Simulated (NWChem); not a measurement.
System: InH₃OCl₂; SMILES of its parts O.[InH]([Cl])[Cl]

The following NWChem deck was run.

```
start job
memory heap 200 mb stack 900 mb global 1100 mb
geometry units angstroms
  In     0.368437    -0.233190    -0.212070
  H      1.734251    -0.647385    -1.105510
  Cl     0.435740     0.197062     2.051656
  Cl    -1.778285    -0.536793    -0.993754
  O      0.244109     2.155557    -0.692884
  H     -0.623636     2.324696    -1.086841
  H      0.274504     2.622391     0.148558
end
basis spherical
  * library def2-svp
end
ecp
  In library def2-ecp
end
dft
  xc pbe0
  iterations 150
end
driver
  maxiter 120
end
task dft optimize
dft
  grid fine
  convergence energy 1d-8 density 1d-7
end
task dft freq numerical
```

NWChem printed, in part:

```
             Northwest Computational Chemistry Package (NWChem) 7.3.0
             --------------------------------------------------------

 C1  symmetry detected

                             Geometry "geometry" -> ""
                             -------------------------

 Output coordinates in angstroms (scale by  1.889725989 to convert to a.u.)

  No.       Tag          Charge          X              Y              Z
 ---- ---------------- ---------- -------------- -------------- --------------
    1 In                  49.0000    -0.00173068    -0.00057003     0.51986197
    2 H                    1.0000     0.53210959    -0.00086715     2.11681372
    3 Cl                  17.0000    -0.64436913     1.91759904    -0.58546384
    4 Cl                  17.0000    -0.64152439    -1.91840965    -0.58656253
    5 O                    8.0000     2.13805446     0.00485954    -0.65233335
    6 H                    1.0000     2.15480096    -0.77620512    -1.22369056
    7 H                    1.0000     2.15364689     0.77990764    -1.22324473

 Effective nuclear repulsion energy (a.u.)     609.6054877107

                                Z-matrix (autoz)
                                --------

 Units are Angstrom for bonds and degrees for angles

      Type          Name      I     J     K     L     M      Value
      ----------- --------  ----- ----- ----- ----- ----- ----------
    1 Stretch                  1     2                       1.68382
    2 Stretch                  1     3                       2.30523
    3 Stretch                  1     4                       2.30470
    4 Stretch                  1     5                       2.43983
    5 Stretch                  5     6                       0.96788
    6 Stretch                  5     7                       0.96275
    7 Bend                     1     5     6               107.27705
    8 Bend                     1     5     7               107.51160
    9 Bend                     2     1     3               122.90715
   10 Bend                     2     1     4               122.89992
   11 Bend                     2     1     5               100.23024
   12 Bend                     3     1     4               112.63408
   13 Bend                     3     1     5                90.70329
   14 Bend                     4     1     5                90.84054
   15 Bend                     6     5     7               107.41636
   16 Torsion                  2     1     5     6         122.25379
   17 Torsion                  2     1     5     7        -122.48000
   18 Torsion                  3     1     5     6        -114.08282
   19 Torsion                  3     1     5     7           1.18339
   20 Torsion                  4     1     5     6          -1.43318
   21 Torsion                  4     1     5     7         113.83302

                           NWChem Geometry Optimization
                           ----------------------------

 maximum gradient threshold         (gmax) =   0.000450
 rms gradient threshold             (grms) =   0.000300
 maximum cartesian step threshold   (xmax) =   0.001800
 rms cartesian step threshold       (xrms) =   0.001200
 fixed trust radius                (trust) =   0.300000
 source of zmatrix                         =   autoz

          -------------------
          Energy Minimization
          -------------------

 Using diagonal initial Hessian
 Scaling for Hessian diagonals: bonds = 1.00  angles = 0.25  torsions = 0.10

          --------
          Step   0

                                 NWChem DFT Module
                                 -----------------

 Summary of "ao basis" -> "ao basis" (spherical)
 ------------------------------------------------------------------------------
       Tag                 Description            Shells   Functions and Types
 ---------------- ------------------------------  ------  ---------------------
 In                         def2-svp                10       26   4s4p2d
 H                          def2-svp                 3        5   2s1p
 Cl                         def2-svp                 8       18   4s3p1d
 O                          def2-svp                 6       14   3s2p1d

[...]

      ----------------------
      Optimization converged
      ----------------------

  Step       Energy      Delta E   Gmax     Grms     Xrms     Xmax
  ---- ---------------- -------- -------- -------- -------- --------
@    9   -1186.94398457 -3.4D-07  0.00002  0.00001  0.00040  0.00123
                                     ok       ok       ok       ok

                                Z-matrix (autoz)
                                --------

 Units are Angstrom for bonds and degrees for angles

      Type          Name      I     J     K     L     M      Value     Gradient
      ----------- --------  ----- ----- ----- ----- ----- ---------- ----------
    1 Stretch                  1     2                       1.70343    0.00000
    2 Stretch                  1     3                       2.37741    0.00000
    3 Stretch                  1     4                       2.37744   -0.00000
    4 Stretch                  1     5                       2.32688    0.00001
    5 Stretch                  5     6                       0.97176   -0.00000
    6 Stretch                  5     7                       0.97173   -0.00002
    7 Bend                     1     5     6               100.89842    0.00002
    8 Bend                     1     5     7               100.91281    0.00002
    9 Bend                     2     1     3               123.39123   -0.00001
   10 Bend                     2     1     4               123.38730   -0.00001
   11 Bend                     2     1     5               112.54861    0.00002
   12 Bend                     3     1     4               110.56052    0.00001
   13 Bend                     3     1     5                85.67844   -0.00001
   14 Bend                     4     1     5                85.66507   -0.00001
   15 Bend                     6     5     7               105.29766   -0.00001
   16 Torsion                  2     1     5     6         125.94497   -0.00000
   17 Torsion                  2     1     5     7        -125.95060    0.00000
   18 Torsion                  3     1     5     6        -109.56731   -0.00001
   19 Torsion                  3     1     5     7          -1.46288   -0.00001
   20 Torsion                  4     1     5     6           1.46761    0.00001
   21 Torsion                  4     1     5     7         109.57204    0.00001

                         Geometry "geometry" -> "geometry"
                         ---------------------------------

 Output coordinates in angstroms (scale by  1.889725989 to convert to a.u.)

[...]

 Rotational Constants
 --------------------
 A=   0.096936 cm-1  (  0.139467 K)
 B=   0.048020 cm-1  (  0.069088 K)
 C=   0.046908 cm-1  (  0.067489 K)

 Temperature                      =   298.15K
 frequency scaling parameter      =   1.0000

 Zero-Point correction to Energy  =   21.137 kcal/mol  (  0.033684 au)
 Thermal correction to Energy     =   25.823 kcal/mol  (  0.041152 au)
 Thermal correction to Enthalpy   =   26.415 kcal/mol  (  0.042096 au)

 Total Entropy                    =   88.613 cal/mol-K
   - Translational                =   41.822 cal/mol-K (mol. weight = 203.8602)
   - Rotational                   =   28.380 cal/mol-K (symmetry #  =        1)
   - Vibrational                  =   18.411 cal/mol-K

 Cv (constant volume heat capacity) =   23.109 cal/mol-K
   - Translational                  =    2.979 cal/mol-K
   - Rotational                     =    2.979 cal/mol-K
   - Vibrational                    =   17.150 cal/mol-K

[normal modes left out]

 ----------------------------------------------------------------------------
 Normal Eigenvalue ||           Projected Infra Red Intensities
  Mode   [cm**-1]  || [atomic units] [(debye/angs)**2] [(KM/mol)] [arbitrary]
 ------ ---------- || -------------- ----------------- ---------- -----------
    1       -0.000 ||    0.000376           0.009         0.367       0.066
    2       -0.000 ||    0.000072           0.002         0.070       0.013
    3        0.000 ||    0.000354           0.008         0.346       0.062
    4        0.000 ||    0.000187           0.004         0.182       0.033
    5        0.000 ||    0.000095           0.002         0.093       0.017
    6        0.000 ||    0.001657           0.038         1.616       0.290
    7       71.988 ||    0.000075           0.002         0.073       0.013
    8       98.825 ||    0.009061           0.209         8.833       1.586
    9      113.164 ||    0.036472           0.841        35.554       6.383
   10      288.774 ||    0.021676           0.500        21.131       3.794
   11      307.160 ||    0.038887           0.897        37.909       6.806
   12      353.666 ||    0.118260           2.728       115.286      20.697
   13      356.038 ||    0.018533           0.428        18.067       3.244
   14      429.443 ||    0.024894           0.574        24.268       4.357
   15      468.066 ||    0.067843           1.565        66.137      11.873
   16      585.286 ||    0.446237          10.295       435.014      78.097
   17      635.174 ||    0.033500           0.773        32.657       5.863
   18     1617.575 ||    0.066469           1.533        64.797      11.633
   19     1881.080 ||    0.107157           2.472       104.462      18.754
   20     3748.555 ||    0.052348           1.208        51.032       9.162
   21     3838.016 ||    0.155767           3.594       151.849      27.261
 ----------------------------------------------------------------------------
```

Level: PBE0/def2-SVP with def2 effective core potentials on In. def2 effective core potentials on In; no spin-orbit coupling.
